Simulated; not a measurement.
`O[SiH2]C(F)F` + `C=C(F)Cl` → `C=C(F)[SiH2]O` + `FC(F)Cl`  (formal exchange of groups at the Si–C bond)

Gas-phase electronic energies from the program, PBE0-D4/def2-TZVP geometries. CCSD(T)/CBS adds triple-zeta CCSD(T) − MP2 to the extrapolated MP2 energy (def2 sets, frozen cores). Each species was taken in one conformer, which may not be the lowest.

| species | SCS-MP2/def2-TZVPP energy (Eh) |
| --- | --- |
| `O[SiH2]C(F)F` | -604.06794 |
| `C=C(F)Cl` | -636.62992 |
| `C=C(F)[SiH2]O` | -542.94306 |
| `FC(F)Cl` | -697.76704 |

(1) Work out ΔE.

Largest T1 diagnostic among the species: 0.012.

## Answers

(1) ΔE = (-542.94306) + (-697.76704) − (-604.06794) − (-636.62992) = -0.01224 Eh = -7.7 kcal/mol. CCSD(T)/CBS gives -7.8 kcal/mol.

In def2-TZVPP, CCSD(T) changes the Hartree–Fock value by +1.0 kcal/mol (the triples alone add −0.0 kcal/mol) and MP2 changes it by +1.1 kcal/mol.

Wall times of runs on species here: PBE0-D4/def2-TZVP vibrational analysis (2 runs), 28 to 73 s each. They ran on 2 threads (processor not recorded). Development build of the program.
